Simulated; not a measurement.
Reactions of `C=CC(=C)Cl`.

Calculated with an electronic-structure code (gas phase, PBE0-D4/def2-TZVP geometries, no zero-point term in ΔE). CCSD(T)/CBS is the MP2 limit (def2-TZVPP, def2-QZVPP) plus CCSD(T) − MP2 in def2-TZVPP, frozen cores. This one scheme is used for every species, atoms too. DFT in def2-TZVPP. No spin–orbit coupling; open shells (•) take unrestricted orbitals. Spin–orbit coupling would lower the free atoms: a little for C, Cl. def2 core potentials past Kr. For I, Te outer-core shells are correlated without core-valence functions, so the limit isn't a true one: a few kJ/mol of doubt a bond, and 10 to 20 or more in all where bonds break to atoms. One conformer a species, not always the lowest.

| reaction | PBE-D4 (kJ/mol) |
| --- | --- |
| `C=CC(=C)Cl` + H–F → `C=CC(=C)F` + HCl | 8 |
| `C=CC(=C)Cl` + `C1=CN1` → `C=CN1C=C1` + `C=CCl` | 34 |
| `C=CC(=C)Cl` → `C=C=CCCl` | 56 |
| `C=CC(=C)Cl` + `[SiH3]S` → `C=C(Cl)S[SiH3]` + `C=C` | 42 |
| `C=CC(=C)Cl` + H₂Te → `C=C(Cl)[TeH]` + `C=C` | 41 |
| `C=CC(=C)Cl` + HI → `C=CC(=C)I` + HCl | -7 |
| `C=CC(=C)Cl` → `CC1(Cl)C=C1` | 116 |
| `C=CC(=C)Cl` → 4 C• + Cl• + 5 H• | 4290 |
| `C=CC(=C)Cl` → `CC=C=CCl` | 54 |
| `C=CC(=C)Cl` + `F[SiH](F)Cl` → `C=C[Si](F)(F)Cl` + `C=CCl` | -10 |

(1) Give the CCSD(T)/CBS values in the same order. (Estimate.)

Largest T1 diagnostic: 0.012, for `C=CN1C=C1`.

Results:

(1) Computed: 18, 37, 62, 43, 33, -16, 123, 4144, 67, -14 kJ/mol.

Wall times of runs on species here (2 to 10 atoms): PBE-D4/def2-TZVPP single point (19 runs), 0.2 to 3.7 s each; CCSD(T)/def2-TZVPP single point (19 runs), 0.25 s to 3 min each. They ran on 2 to 4 threads of various AMD EPYC, Arm Neoverse and Intel Xeon processors (where recorded). Some hosts were shared, and the program was a development build.
